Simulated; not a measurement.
Os59+, 17 electrons, occupied as [Ne] 3s2 3p5 (the NIST ground configuration).

Method: scalar-relativistic Kohn-Sham, PBEsol, spin-unpolarised, spherical densities, point nucleus; computed with a radial shooting solver on a logarithmic mesh with Libxc functionals.

Energy parts (hartree):
total: -13503.3329
kinetic: 15321.1798
electron-nucleus: -30076.8789
Hartree: 1424.6155
exchange-correlation: -172.2493

Orbitals (lengths in bohr, moments of r in powers of bohr):
[
 {"orbital": "1s", "occ.": "2", "eigenvalue (hartree)": "-2880.677", "<r^2>": "0.0004332", "<1/r>": "90.49"},
 {"orbital": "2s", "occ.": "2", "eigenvalue (hartree)": "-634.1772", "<r^2>": "0.006509", "<1/r>": "21.38"},
 {"orbital": "2p", "occ.": "6", "eigenvalue (hartree)": "-574.0600", "<r^2>": "0.005392", "<1/r>": "19.22"},
 {"orbital": "3s", "occ.": "2", "eigenvalue (hartree)": "-249.5129", "<r^2>": "0.03723", "<1/r>": "8.551"},
 {"orbital": "3p", "occ.": "5", "eigenvalue (hartree)": "-231.7601", "<r^2>": "0.03670", "<1/r>": "7.918"}
]

The highest occupied level is 3p at -6306.5 eV. The density falls to 0.001 e/bohr^3 at r = 0.56 bohr.

The calculation behind this took 0.05 s of wall time on one thread (processor not recorded).
